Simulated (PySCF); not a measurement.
**Telling isomers of C7H8F2 apart by NMR**

PySCF 2.14 calculation with PBE0/pcSseg-1 with gauge-including orbitals and geometry: GFN2-xTB; no solvent model, a single conformation, non-relativistic, equivalent nuclei averaged.

Scale: ¹H and ¹³C vs TMS (reference shieldings calculated alike). Splittings of carbon signals by F and P are missing where no couplings were computed. Where no couplings were computed, multiplicities follow the n + 1 count of equivalent neighbours, and m marks all less simple cases (inequivalent or close neighbours, rings, F or P nearby). Shifts are as computed. Against solution values, carbons near 30 ppm lie about +3 ppm off and those near 130 ppm about +5 ppm. Of 1309 compounds with measured shifts, 239 miss one by over three times the rms of a fit or turn the order of signals round; such compounds aren't used in these exercises.

(1) Tabulate the signals of `C=CC/C=C\C(F)=C\F`, `C#CCC(=C)CC(F)F`, `C=CCC1=CC(F)(F)C1`, `CC1=CC(F)=CC[C@@H]1F` and their relative energies.

(2) What is the quickest way to tell C=CCC1=CC(F)(F)C1 from CC1=CC(F)=CC[C@@H]1F?

(3) What is the quickest way to tell C#CCC(=C)CC(F)F from CC1=CC(F)=CC[C@@H]1F?

(4) What is the quickest way to tell C=CC/C=C\C(F)=C\F from C=CCC1=CC(F)(F)C1?

## Answers

(1) 
```tsv
SMILES	carbon types	δC	δH	E rel. (kcal/mol)
C=CC/C=C\C(F)=C\F	1×C 4×CH 2×CH2	159.7, 148.6, 143.8, 140.1, 122.7, 120.1, 40.6	6.70 (m, 1H), 6.09 (m, 1H), 5.87 (m, 1H), 5.53 (m, 1H), 5.41 (m, 1H), 5.32 (m, 1H), 3.46 (m, 2H)	35.1
C#CCC(=C)CC(F)F	2×C 2×CH 3×CH2	149.0, 124.9, 123.8, 87.8, 76.9, 50.6, 27.1	6.55 (m, 1H), 5.47 (m, 1H), 5.42 (m, 1H), 3.04 (d, 2H), 2.77 (m, 2H), 1.52 (t, 1H)	41.1
C=CCC1=CC(F)(F)C1	2×C 2×CH 3×CH2	164.4, 143.1, 137.1, 125.5, 121.8, 49.2, 41.8	6.17 (m, 1H), 5.89 (m, 1H), 5.58 (m, 1H), 5.49 (m, 1H), 3.13 (d, 2H), 2.96 (m, 2H)	25.2
CC1=CC(F)=CC[C@@H]1F	2×C 3×CH 1×CH2 1×CH3	166.8, 143.9, 128.2, 105.2, 89.0, 33.7, 24.7	6.31 (m, 1H), 5.44 (m, 1H), 4.84 (m, 1H), 2.98 (m, 1H), 2.62 (m, 1H), 2.20 (s, 3H)	0.0
```

Energies are electronic energies at PBE0/pcSseg-1 on these geometries, without zero-point or thermal terms, each for the one conformer computed, which needn't be the lowest.

(2) Both give the same number of carbon signals, but DEPT or the intensities differ. The first has a terminal =CH2 carbon at 125.5 ppm, the second an allylic methyl carbon (CH3) at 24.7 ppm. Their most deshielded carbons lie at 164.4 and 166.8 ppm.

(3) Both give the same number of carbon signals, but DEPT or the intensities differ. The first has a terminal =CH2 carbon at 124.9 ppm, the second an allylic methyl carbon (CH3) at 24.7 ppm. Their most deshielded carbons lie at 149.0 and 166.8 ppm.

(4) Both give the same number of carbon signals, but DEPT or the intensities differ. The first has an alkene CH at 120.1 ppm, the second an allylic fully substituted sp3 carbon bonded to 2 F (C) at 121.8 ppm. Their most deshielded carbons lie at 159.7 and 164.4 ppm. In the proton spectra the most deshielded non-exchanging signals are 6.70 (m, 1H) and 6.17 (m, 1H).

Cost: 4 timed runs behind this (PBE0/pcSseg-1 NMR shielding; inputs of 17 atoms) took 34 to 60 s of wall time each, on one thread of various Arm Neoverse processors. The hosts were shared, so the times are rough.
